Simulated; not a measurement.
All-electron atom: Db in [Rn] 5f13 6d4 7s2 (not the ground configuration). Method: scalar-relativistic Kohn-Sham, BLYP, spin-polarised, spherical densities, finite nucleus; open shells are filled with parallel spins first (spin-orbit coupling, left out, can overturn this in heavy ions); Fermi nuclear charge, rms radius 5.96 fm (estimated from 0.836 A^(1/3) + 0.57 fm); computed with a radial shooting solver on a logarithmic mesh with Libxc functionals.

X-ray form factor f0, the Fourier transform of the density (f0(0) = 105):

sin(theta)/lambda (1/angstrom),f0 (electrons)
0.05,103.477
0.1,99.635
0.15,94.783
0.2,89.748
0.25,84.831
0.3,80.120
0.4,71.481
0.5,64.056
0.6,57.833
0.8,48.266
1,41.353
1.25,34.971
1.5,29.977
2,22.148

The run behind this needed 0.61 s of wall time on one thread (processor not recorded).
